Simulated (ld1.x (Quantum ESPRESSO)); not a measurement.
**C RRKJ: all-electron and pseudo phase curves**

```json
{"Element": "carbon", "Generator": "ld1.x (Quantum ESPRESSO) 7.5", "Type": "norm-conserving RRKJ (Kleinman–Bylander form)", "Functional": "PBE", "Relativity": "scalar-relativistic", "Frozen core": "[He]", "Valence charge": "4", "Reference configuration": "2s2 2p2", "Partial waves": "2s (bound): rc 1.05 bohr; 2p (bound): rc 2.15 bohr; 3d channel at -0.15 Ry: rc 1.64 bohr", "Local potential": "all-electron potential smoothed inside 2.05 bohr (lloc = -2)", "Core correction": "none"}
```

The phase is arctan(r·u′/u) with u = r·R(r), unwrapped; energies in Ry, scanned from -3 to 5 Ry. A pole is an energy at which the radial function vanishes at the test radius. The pseudo phase is shifted by a multiple of π to meet the all-electron one at the reference energy, and phase errors are pseudo minus all-electron; the curves can meet again beyond the range given. Levels narrower than the energy grid can be missing from the lists of poles.

```json
{"channel": "s", "radius (bohr)": "2.34", "reference energy (Ry)": "-1.01", "poles, all-electron": "-0.44", "poles, pseudo": "-0.44", "unbroken range about the reference energy with phases within 0.05 rad": "below 1.6", "phase error 1 Ry above the reference energy (rad)": "-0.002"}
{"channel": "p", "radius (bohr)": "2.34", "reference energy (Ry)": "-0.39", "poles, all-electron": "0.21", "poles, pseudo": "0.23", "unbroken range about the reference energy with phases within 0.05 rad": "below 1.5", "phase error 1 Ry above the reference energy (rad)": "+0.013"}
{"channel": "d", "radius (bohr)": "2.34", "reference energy (Ry)": "-0.15", "poles, all-electron": "3.89", "poles, pseudo": "3.95", "unbroken range about the reference energy with phases within 0.05 rad": "the whole range", "phase error 1 Ry above the reference energy (rad)": "+0.001"}
```

Phases in the p channel:

```tsv
E (Ry)	all-electron	pseudo
-3.00	1.306	1.307
-2.52	1.276	1.277
-2.04	1.230	1.232
-1.56	1.150	1.153
-1.08	0.961	0.966
-0.60	0.048	0.053
-0.12	-1.344	-1.341
0.36	-1.629	-1.620
0.84	-1.764	-1.746
1.32	-1.889	-1.851
1.80	-2.073	-1.981
2.28	-2.470	-2.201
2.76	-3.386	-2.678
3.24	-4.106	-3.528
3.72	-4.384	-4.097
4.20	-4.516	-4.345
4.68	-4.593	-4.472
```

Cost: the run behind this needed 0.76 s of wall time on one thread (processor not recorded).
